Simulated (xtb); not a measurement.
C5H7F, SMILES C=C/C(C)=C\F. All values are semi-empirical tight-binding results from xtb (GFN2-xTB unless named), good for trends rather than for accurate numbers. The structure is a stationary point at GFN2-xTB. One conformer was computed; it need not be the lowest.

Optimised geometry:

```xyz
13

C      1.9611    -1.0810    -0.3756
C      1.1154    -0.1848     0.1195
C     -0.3098    -0.1232    -0.1689
C     -0.9220    -1.1297    -1.0947
C     -1.0789     0.8175     0.3795
F     -0.5975     1.7532     1.2201
H      1.6534    -1.8602    -1.0515
H      3.0053    -1.0643    -0.1154
H      1.4783     0.5784     0.7951
H     -1.9861    -0.9466    -1.2145
H     -0.7816    -2.1348    -0.7008
H     -0.4454    -1.0784    -2.0720
H     -2.1403     0.9342     0.2192
```
Charge 0, spin multiplicity 1.

Question: Estimate the properties. (An estimate is asked for; the answer gives what the named calculation found.)

Answer: 
```yaml
point_group_as_xtb_finds_it: Cs
orbital_gap: 3.65 eV
dipole_moment: 2.36 D
zero_point_energy: 64.8 kcal/mol
G − E(el) at 298.15 K (modified RRHO): 45.7 kcal/mol
static polarisability (D4 model): 62.3 bohr³
solvation energy, GFN2-xTB/ALPB(water): -2.1 kcal/mol
solvation energy, GFN2-xTB/ALPB(methanol): -5.1 kcal/mol
```

Computed IR lines (harmonic; lines under 4 % of the strongest left out, lines within 3 cm⁻¹ merged):
ν (cm⁻¹): 794 (w), 891 (w), 1011 (w), 1041 (w), 1114 (vs), 1226 (w), 1400 (w), 1683 (m), 3016 (w), 3027 (w), 3052 (w), 3070 (w), 3084 (m), 3113 (w), 3136 (m) (against the strongest line: vs over 80 %, s over 45 %, m over 15 %, w over 4 %, vw less)

Question: Give the atomic charges and the Wiberg bond orders between heavy atoms. (An estimate is asked for; the answer gives what the named calculation found.)

Answer: charges (e) C1 -0.09, C2 -0.02, C3 0.00, C4 -0.11, C5 0.10, F6 -0.22, H7 0.04, H8 0.04, H9 0.05, H10 0.04, H11 0.06, H12 0.06, H13 0.05. Bond orders C1–C2 1.89, C2–C3 1.10, C3–C4 1.02, C3–C5 1.76, C5–F6 0.97.
